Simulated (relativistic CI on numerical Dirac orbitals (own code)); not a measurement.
## Slater and spin-orbit integrals, Es17+

Computed by Dirac-Coulomb-Breit CI, KLI orbitals optimised for each configuration, model QED (radiative potential, 1s self-energy scaled to tabulated hydrogen-like ionisation energies), unscaled Slater integrals (own radial code, finite nucleus).

Slater integrals F^k, G^k are unscaled and averaged over j, outside the closed core [Xe] 4f14; ζ comes from projecting the Hamiltonian with its Breit term on Σ l·s of the shell.

- 5d10 5f2 6s2: F^2(5f,5f) = 122420, F^4(5f,5f) = 82779, F^6(5f,5f) = 61971, ζ(5f) = 6144.6 cm⁻¹; <r>(5f) = 0.8411, <r^2>(5f) = 0.8052 (bohr units).
- 5d10 5f 6s2 6p: ζ(5f) = 6391.4, F^2(5f,6p) = 82590, G^2(5f,6p) = 39566, G^4(5f,6p) = 32766, ζ(6p) = 157860 cm⁻¹; <r>(5f) = 0.8349, <r^2>(5f) = 0.7935, <r>(6p) = 1.198, <r^2>(6p) = 1.595 (bohr units).
- 5d10 5f4: F^2(5f,5f) = 121570, F^4(5f,5f) = 82190, F^6(5f,5f) = 61514, ζ(5f) = 5910.7 cm⁻¹; <r>(5f) = 0.8479, <r^2>(5f) = 0.818 (bohr units).

Averages of the first 10 configurations, taken without configuration mixing, which lowers the lowest level and can move excited configurations by several eV; other configurations of the list can lie among them:

```tsv
Configuration	Parity	States	Average energy above the lowest level (eV)
5d10 5f2 6s2	even	91	5.3
5d10 5f 6s2 6p	even	84	25.5
5d10 5f4	even	1001	62.7
5d10 5f2 6s 6p	odd	1092	53.1
5d10 5f3 6s	odd	728	33.0
5d10 5f 6s 6p2	odd	420	75.2
5d10 5f3 6p	even	2184	82.7
5d10 5f2 6s 6d	even	1820	112.2
5d10 6s2 6p 6d	odd	60	108.9
5d10 5f 6s2 5g	odd	252	131.7
```

Cost: the calculation behind this took 6.4 s on one thread of Arm Neoverse N1. The host was shared with other jobs.
